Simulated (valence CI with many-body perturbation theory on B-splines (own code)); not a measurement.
Which ion has this spectrum?

A relativistic CI+MBPT calculation for an atom or ion with 71 electrons gives these levels (eV):

```
   J  Parity       E     g
 3/2    even   0.000  0.74
 5/2    even  22.726  1.06
 3/2    even  24.242  1.17
 7/2    even  25.754  1.04
 9/2    even  25.774  1.03
 1/2    even  25.794  1.80
 5/2    even  32.279  1.23
 7/2    even  47.995  1.13
 9/2    even  49.490  1.14
 3/2    even  50.572  1.11
 1/2    even  51.399  1.53
 5/2    even  51.583  1.32
11/2    even  52.176  1.09
 5/2    even  54.307  1.09
```

The energies are calculated, and their last digits are not significant.

(1) Which is it?
A. Lr32+
B. Bh36+
C. Md30+
D. Rf33+

Results:

(1) D. Rf33+, ground level (5d3/2^3) J=3/2.

The run behind this took 58 s on one thread of Intel Xeon 6975P-C (Granite Rapids). The host was shared, so the time is rough.
